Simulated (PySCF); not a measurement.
Compound: C7H9FO2.
Z-matrix (Å and degrees, PBE0-D3(BJ)/def2-SVP geometry), rows numbered from 1:
```
C 
C   1  1.5335
C   2  1.5037  1  111.72
C   3  1.3331  2  123.01  1   116.63
O   4  1.3651  3  124.20  2     1.75
C   5  1.3609  4  116.43  3     3.87
O   6  1.3398  5  111.39  4   178.87
C   7  1.3988  6  116.87  5   -43.29
F   8  1.3444  7  106.87  6  -156.51
C   6  1.3364  5  124.65  4    -2.16
H   1  1.1013  2  110.79  3   179.28
H   1  1.1005  2  110.48  3   -60.95
H   1  1.1018  2  111.14  3    59.33
H   2  1.1077  1  106.91  3  -118.50
H   3  1.0927  2  119.20  1   -61.53
H   4  1.0906  3  124.67  2  -178.45
H   8  1.1035  7  110.56  6    85.09
H   8  1.1052  7  110.32  6   -37.46
H  10  1.0909  2  120.33  1    61.95
```

Method: PySCF, PBE0-D3(BJ)/def2-SVP geometry optimisation, gas phase.

Take the most abundant isotopes and a rigid rotor. The values belong to one conformer with, in the numbering `[CH3:1][C@H:2]1[CH:3]=[CH:4][O:5][C:6]([O:7][CH2:8][F:9])=[CH:10]1`, O5–C6–O7–C8 -43°, C6–O7–C8–F9 -157°.

What are A, B and C (MHz)?

Ia = 155.09, Ib = 699.58, Ic = 814.57 u·Å²; 505379 MHz·u·Å²/I gives A = 3259, B = 722.4, C = 620.4 MHz.

What kind of rotor is it?

A near-prolate asymmetric top: κ = (2 × 722.4 − 3259 − 620.4)/(3259 − 620.4) = -0.92.

Is it planar, by Δ = Ic − Ia − Ib?

Not planar: Δ = Ic − Ia − Ib = -40.10 u·Å². For a rigid frame Δ = −2 Σ m c², so Σ m c² = 20.05 u·Å² lies off the ab plane: 7.01 from hydrogen and 13.03 from heavier atoms. The atom farthest from that plane is 1.52 Å away.

List the rotational levels J(Ka,Kc) to J = 2 (MHz).

Above 0(0,0):
J = 1: 1(0,1) 1343, 1(1,1) 3879, 1(1,0) 3981
J = 2: 2(0,2) 4025, 2(1,2) 6463, 2(1,1) 6769, 2(2,1) 14377, 2(2,0) 14380

Which lines would a microwave search look for?

The dipole components are |μa| = 1.78 D, |μb| = 1.67 D, |μc| = 0.67 D. Intensities carry the squares of the components, which stand as 1.00 : 0.88 : 0.14 (a : b : c). Some lines, for components of 0.1 D or more:

```
type  branch         J(Ka,Kc)    MHz  lower level (cm⁻¹)
   a       R  1(0,1) ← 0(0,0)   1343               0.000
   c       Q  3(1,3) ← 3(0,3)   2294               0.268
   c       Q  2(1,2) ← 2(0,2)   2437               0.134
   c       Q  1(1,1) ← 1(0,1)   2536               0.045
   b       Q  1(1,0) ← 1(0,1)   2638               0.045
   a       R  2(0,2) ← 1(0,1)   2683               0.045
   a       R  2(1,1) ← 1(1,0)   2788               0.133
   b       Q  3(1,2) ← 3(0,3)   2906               0.268
   c       R  1(1,0) ← 0(0,0)   3981               0.000
   a       R  3(0,3) ← 2(0,2)   4016               0.134
   b       R  2(1,2) ← 1(0,1)   5120               0.045
   c       R  2(1,1) ← 1(0,1)   5426               0.045
   b       R  3(1,3) ← 2(0,2)   6311               0.134
   b       Q  3(2,1) ← 3(1,2)   7473               0.365
   c       Q  2(2,1) ← 2(1,1)   7609               0.226
   b       Q  2(2,1) ← 2(1,2)   7915               0.216
   b       Q  3(2,2) ← 3(1,3)   8070               0.345
   b       R  2(2,1) ← 1(1,0)  10396               0.133
   c       R  2(2,0) ← 1(1,0)  10399               0.133
   c       R  2(2,1) ← 1(1,1)  10498               0.129
   c       R  3(2,1) ← 2(1,1)  11652               0.226
   b       Q  3(3,0) ← 3(2,1)  12923               0.614
   b       Q  3(3,1) ← 3(2,2)  12938               0.614
   b       R  3(3,1) ← 2(2,0)  16964               0.480
   c       R  3(3,0) ← 2(2,0)  16964               0.480
   b       R  3(3,0) ← 2(2,1)  16967               0.480
```

Estimate the classical rotational partition function at 25 K, 100 K and 200 K.

Point group C1, symmetry number σ = 1; q = (√π/σ)·√((kT/h)³/(ABC)), k/h = 20836.6 MHz/K: 17400 at 25 K, 139000 at 100 K, 395000 at 200 K.

Stationary, but not proved a minimum. Constants of a rigid frame at the computed geometry: no zero-point averaging, no centrifugal distortion. A rigid rotor knows nothing of internal rotation, which can split or shift real lines.

Timing: the PBE0-D3(BJ)/def2-SVP geometry optimisation behind this (19 atoms in its input) needed 3.6 min of wall time on one thread (processor not recorded).
